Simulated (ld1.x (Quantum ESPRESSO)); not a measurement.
**Building the ultrasoft potential for Pa (Wu–Cohen, scalar-relativistic).**

The input file (ld1.x (Quantum ESPRESSO) 7.5):

```
&input
   title='Pa', zed=91., rel=1, dft='WC', iswitch=3,
   config='[Rn] 5f2 6d1 7s1.5 7p0.5',
   nld=4, rlderiv=3.55, eminld=-5.0, emaxld=5.0, deld=0.02
 /
 &inputp
   pseudotype=3, tm=.true., lloc=-1, rcloc=2.25,
   nlcc=.false.,
   file_pseudopw='Pa.UPF', file_wfcaegen='ae.wfc', file_wfcncgen='nc.wfc', file_beta='beta', file_chi='chi', file_wfcusgen='us.wfc'
 /
8
6S  1  0   2.00   0.00  2.40  2.75  0.0
7S  2  0   1.50   0.00  2.40  2.75  0.0
6P  2  1   6.00   0.00  2.70  3.25  0.0
7P  3  1   0.50   0.00  2.70  3.25  0.0
6D  3  2   1.00   0.00  1.85  2.55  0.0
6D  3  2   0.00   0.25  1.85  2.55  0.0
5F  4  3   2.00   0.00  1.60  2.10  0.0
5F  4  3   0.00   1.00  1.60  2.10  0.0
 &test
   configts(1)='5f2 6s2 6p6 6d1 7s1.5 7p0.5'
 /
```

Command:

```bash
ld1.x < Pa.in > Pa.out
```

Resulting log (shortened: banner, matrices, multipoles, cross overlaps and the repeated all-electron block are left out):

```
Program LD1 v.7.5
     --------------------------- All-electron run ----------------------------

     Pa
     scalar relativistic calculation

     atomic number is 91.00
     dft =WC   lsd =0 sic =0 latt =0  beta=0.20 tr2=1.0E-14
     Exchange-correlation= WC
                           (   1   4  11   4   0   0   0)
     mesh =1291 r(mesh) = 100.90107 a.u. xmin = -7.00 dx = 0.01250
     1 Ry =  13.60569312 eV, c = 137.03599908

     n l     nl                  e(Ry)          e(Ha)          e(eV)
     1 0     1S 1( 2.00)     -8308.7764     -4154.3882   -113046.6613
     2 0     2S 1( 2.00)     -1547.0220      -773.5110    -21048.3070
     2 1     2P 1( 6.00)     -1289.3189      -644.6595    -17542.0776
     3 0     3S 1( 2.00)      -389.0979      -194.5490     -5293.9471
     3 1     3P 1( 6.00)      -317.3969      -158.6985     -4318.4054
     4 0     4S 1( 2.00)       -98.4218       -49.2109     -1339.0971
     4 1     4P 1( 6.00)       -75.0017       -37.5008     -1020.4496
     3 2     3D 1(10.00)      -254.3136      -127.1568     -3460.1123
     5 0     5S 1( 2.00)       -21.7067       -10.8534      -295.3347
     5 1     5P 1( 6.00)       -14.5203        -7.2601      -197.5581
     4 2     4D 1(10.00)       -51.1297       -25.5648      -695.6550
     6 0     6S 1( 2.00)        -3.4105        -1.7052       -46.4018
     5 2     5D 1(10.00)        -6.8903        -3.4451       -93.7471
     4 3     4F 1(14.00)       -25.6944       -12.8472      -349.5899
     6 1     6P 1( 6.00)        -1.6968        -0.8484       -23.0864
     5 3     5F 1( 2.00)        -0.2219        -0.1109        -3.0190
     6 2     6D 1( 1.00)        -0.2146        -0.1073        -2.9195
     7 0     7S 1( 1.50)        -0.3404        -0.1702        -4.6313
     7 1     7P 1( 0.50)        -0.1075        -0.0537        -1.4626

     final scf error:  1.3E-15 reached in  37 iterations

     Etot =  -54408.475398 Ry,  -27204.237699 Ha, -740265.019551 eV

     Ekin =   63779.813923 Ry,   31889.906962 Ha,  867768.575680 eV
     Encl = -137554.447582 Ry,  -68777.223791 Ha,-1871523.601508 eV
     Eh   =   20288.218443 Ry,   10144.109222 Ha,  276035.274153 eV
     Exc  =    -922.060182 Ry,    -461.030091 Ha,  -12545.267876 eV

     normalization and overlap integrals

     s(1S/1S) =  1.000000  <r> =   0.0139  <r2> =    0.0003  r(max) =   0.0082
     s(2S/2S) =  1.000000  <r> =   0.0582  <r2> =    0.0040  r(max) =   0.0492
     s(2P/2P) =  1.000000  <r> =   0.0541  <r2> =    0.0036  r(max) =   0.0419
     s(3S/3S) =  1.000000  <r> =   0.1502  <r2> =    0.0258  r(max) =   0.1390
     s(3P/3P) =  1.000000  <r> =   0.1543  <r2> =    0.0276  r(max) =   0.1407
     s(4S/4S) =  1.000000  <r> =   0.3258  <r2> =    0.1197  r(max) =   0.3093
     s(4P/4P) =  1.000000  <r> =   0.3507  <r2> =    0.1396  r(max) =   0.3293
     s(3D/3D) =  1.000000  <r> =   0.1403  <r2> =    0.0230  r(max) =   0.1152
     s(5S/5S) =  1.000000  <r> =   0.6817  <r2> =    0.5192  r(max) =   0.6467
     s(5P/5P) =  1.000000  <r> =   0.7679  <r2> =    0.6617  r(max) =   0.7147
     s(4D/4D) =  1.000000  <r> =   0.3643  <r2> =    0.1527  r(max) =   0.3334
     s(6S/6S) =  1.000000  <r> =   1.5082  <r2> =    2.5403  r(max) =   1.3863
     s(5D/5D) =  1.000000  <r> =   0.9068  <r2> =    0.9341  r(max) =   0.8201
     s(4F/4F) =  1.000000  <r> =   0.3623  <r2> =    0.1539  r(max) =   0.2906
     s(6P/6P) =  1.000000  <r> =   1.8621  <r2> =    3.9034  r(max) =   1.6514
     s(5F/5F) =  1.000000  <r> =   1.6043  <r2> =    3.3060  r(max) =   1.1070
     s(6D/6D) =  1.000000  <r> =   3.2526  <r2> =   12.5885  r(max) =   2.4636
     s(7S/7S) =  1.000000  <r> =   4.0652  <r2> =   18.6280  r(max) =   3.5400
     s(7P/7P) =  1.000000  <r> =   5.9347  <r2> =   40.4292  r(max) =   4.8995

     ------------------------ End of All-electron run ------------------------

     --------------------- Generating US pseudopotential ---------------------

      Generating local potential from pseudized AE potential:
      Matching radius rcloc =   2.2500

      Local pseudo, rcloc= 2.257 Estimated cut-off energy=     4.92 Ry

      Wfc   6S  rcut= 2.373  Using Troullier-Martins method
      Wfc-us  6S rcutus= 2.757  Estimated cut-off energy=     7.62 Ry

      Wfc   7S  rcut= 2.373  Using Troullier-Martins method
      Wfc-us  7S rcutus= 2.757  Estimated cut-off energy=    15.45 Ry

      Wfc   6P  rcut= 2.689  Using Troullier-Martins method
      Wfc-us  6P rcutus= 3.284  Estimated cut-off energy=     8.15 Ry

      Wfc   7P  rcut= 2.689  Using Troullier-Martins method
      Wfc-us  7P rcutus= 3.284  Estimated cut-off energy=    15.22 Ry

      Wfc   6D  rcut= 1.848  Using Troullier-Martins method
      Wfc-us  6D rcutus= 2.558  Estimated cut-off energy=    17.03 Ry

      Wfc   6D  rcut= 1.848  Using Troullier-Martins method
      Wfc-us  6D rcutus= 2.558  Estimated cut-off energy=    17.96 Ry

      Wfc   5F  rcut= 1.591  Using Troullier-Martins method
      Wfc-us  5F rcutus= 2.094  Estimated cut-off energy=    36.16 Ry

      Wfc   5F  rcut= 1.591  Using Troullier-Martins method
      Wfc-us  5F rcutus= 2.094  Estimated cut-off energy=    57.49 Ry

       Warning: n=1, l=0 expected 0 nodes, found 1
       Setting wfc to zero for this iteration
       (This warning will only be printed once per wavefunction)

     ------------------- End of pseudopotential generation -------------------

     Computing logarithmic derivative in   3.56231

       Warning: n=2, l=1 expected 0 nodes, found 1
       Setting wfc to zero for this iteration
       (This warning will only be printed once per wavefunction)

     Computing logarithmic derivative in   3.56231
     Computing the partial wave expansion
     R is outside the sphere for l=    0 j= 0.00
     R is outside the sphere for l=    0 j= 0.00
     R is outside the sphere for l=    1 j= 0.00
     R is outside the sphere for l=    1 j= 0.00
     R is outside the sphere for l=    2 j= 0.00
     R is outside the sphere for l=    2 j= 0.00
     R is outside the sphere for l=    3 j= 0.00
     R is outside the sphere for l=    3 j= 0.00

     ---------------------- Testing the pseudopotential ----------------------

     Pa
     scalar relativistic calculation

     atomic number is 91.00   valence charge is 13.00
     dft =WC   lsd =0 sic =0 latt =0  beta=0.20 tr2=1.0E-14
     mesh =1291 r(mesh) = 100.90107 xmin = -7.00 dx = 0.01250

     n l     nl             e AE (Ry)        e PS (Ry)    De AE-PS (Ry)
     4 3     5F   1( 2.00)       -0.22190       -0.13667       -0.08523  !
     1 0     6S   1( 2.00)       -3.41047       -3.30810       -0.10238  !
     2 1     6P   1( 6.00)       -1.69682       -1.63661       -0.06021  !
     3 2     6D   1( 1.00)       -0.21458       -0.22796        0.01338  !
     2 0     7S   1( 1.50)       -0.34039       -0.29223       -0.04816  !
     3 1     7P   1( 0.50)       -0.10750       -0.11367        0.00617  !

     eps = 3.4E-15  iter = 41

     Etot =  -54408.475398 Ry,  -27204.237699 Ha, -740265.019551 eV
     Etotps =   -82.662881 Ry,     -41.331440 Ha,   -1124.685788 eV

     Ekin =      18.432634 Ry,       9.216317 Ha,     250.788759 eV
     Encl =    -173.194762 Ry,     -86.597381 Ha,   -2356.434782 eV
     Ehrt =      68.256820 Ry,      34.128410 Ha,     928.681340 eV
     Ecxc =      -9.923679 Ry,      -4.961840 Ha,    -135.018533 eV
     Epseu=      13.766107 Ry,       6.883054 Ha,     187.297428 eV

     ---------------------- End of pseudopotential test ----------------------
```

A Bessel basis up to 400 Ry misses an occupied level by 0.09 Ry, so cutoffs and ghosts were not judged. Its overlap operator is not positive definite in a basis up to 400 Ry (lowest eigenvalue s -0.04, p -0.23), so the file is unfit for use: the generalised eigenproblem breaks down once the basis is large enough, and its test numbers describe a broken file. The potential misses its own reference levels by up to 1.4 eV, so it is not fit for use.

Generation and configuration tests took about 4.3 s on one core of a shared server CPU.
